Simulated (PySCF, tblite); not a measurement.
Isomers of C8H10F2. Method: GFN2-xTB as coded in tblite; computed harmonic values from a numerical Hessian at the method's own geometry, unscaled. Against measured fundamentals such values can be off by several per cent, at times by over 20. One conformer each.

Electronic energies: PBE0/pcSseg-1 single points on the GFN2-xTB geometries (PySCF, gas phase).

| SMILES | electronic energy, lowest = 0 (kJ/mol) |
| --- | --- |
| C=C/C(C=C(F)F)=C\CC | 19.5 |
| C=CC(=C)C(=C)CC(F)F | 0.0 |
| C=C(/C=C\F)C(=C)CCF | 44.5 |

Question: How do GFN2-xTB zero-point energies change the relative energies?

Answer: 
```json
{"SMILES": "C=CC(=C)C(=C)CC(F)F", "ZPE (kJ/mol)": "407.5", "of it from modes above 1550 cm⁻¹": "213.5", "electronic (kJ/mol)": "0.0", "with ZPE, lowest = 0 (kJ/mol)": "0.0", "lowest mode (cm⁻¹)": "32", "rings": "0"}
{"SMILES": "C=C/C(C=C(F)F)=C\\CC", "ZPE (kJ/mol)": "409.6", "of it from modes above 1550 cm⁻¹": "212.9", "electronic (kJ/mol)": "19.5", "with ZPE, lowest = 0 (kJ/mol)": "21.6", "lowest mode (cm⁻¹)": "25", "rings": "0"}
{"SMILES": "C=C(/C=C\\F)C(=C)CCF", "ZPE (kJ/mol)": "409.1", "of it from modes above 1550 cm⁻¹": "212.8", "electronic (kJ/mol)": "44.5", "with ZPE, lowest = 0 (kJ/mol)": "46.1", "lowest mode (cm⁻¹)": "37", "rings": "0"}
```

The zero-point energies span 2.1 kJ/mol, from `C=CC(=C)C(=C)CC(F)F` to `C=C/C(C=C(F)F)=C\CC`. The order is unchanged.

Question: And how do the electronic energies of GFN2-xTB itself compare?

Answer: `C=CC(=C)C(=C)CC(F)F` 9.2; `C=C/C(C=C(F)F)=C\CC` 0.0; `C=C(/C=C\F)C(=C)CCF` 13.9 kJ/mol, lowest = 0. Against the energies above, taken from the same isomer `C=CC(=C)C(=C)CC(F)F`, the largest difference is 39.8 kJ/mol.

Wall-clock times with 20 atoms in the input: PBE0/pcSseg-1 NMR shielding in PySCF (3 runs), 46 s to 3.6 min each. They ran on one thread of Arm Neoverse V2 or Intel Xeon at 2.5 GHz. The times give a sense of scale. The hosts were shared with other jobs, which can slow a run.
